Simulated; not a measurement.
Species: the actinium ion Ac+. Configuration: [Rn] 7s2. Calculated with a radial shooting solver on a logarithmic mesh with Libxc functionals: scalar-relativistic Kohn-Sham, PBEsol, spin-unpolarised, spherical densities, point nucleus.

Normalised radial functions P(r) = r R(r), r in bohr:

r	5p
0.000662	0.0023
0.0007768	0.0030
0.0009044	0.0038
0.001061	0.0050
0.001245	0.0064
0.001462	0.0083
0.001715	0.0107
0.002013	0.0138
0.002343	0.0176
0.00275	0.0227
0.003227	0.0292
0.003787	0.0375
0.004444	0.0480
0.005215	0.0611
0.006071	0.0766
0.007124	0.0965
0.00836	0.1207
0.009811	0.1495
0.01151	0.1831
0.01351	0.2209
0.01573	0.2597
0.01846	0.3012
0.02166	0.3397
0.02542	0.3694
0.02983	0.3828
0.03473	0.3719
0.04075	0.3268
0.04782	0.2396
0.05612	0.1080
0.06586	-0.0610
0.07728	-0.2471
0.08997	-0.4080
0.1056	-0.5161
0.1239	-0.5151
0.1454	-0.3740
0.1706	-0.0986
0.2002	0.2544
0.2331	0.5673
0.2735	0.7548
0.321	0.7022
0.3767	0.3858
0.4421	-0.1235
0.5146	-0.6543
0.6039	-1.1051
0.7087	-1.3275
0.8317	-1.2906
0.976	-1.0561
1.145	-0.7372
1.333	-0.4529
1.565	-0.2312
1.836	-0.0990
2.155	-0.0348
2.529	-0.0098
2.968	-0.0021
3.455	-0.0004
4.054	0.0000
4.758	0.0000
5.583	0.0000
6.552	0.0000
7.689	0.0000
8.951	0.0000
10.5	0.0000
12.33	0.0000

5p: eigenvalue -182.23 eV, 3 radial nodes at r = 0.0624, 0.179, 0.427 bohr, <r> = 0.805 bohr, 90 % of the charge inside 1.15 bohr.

Timing: the calculation behind this needed 0.14 s of wall time on one thread (processor not recorded).
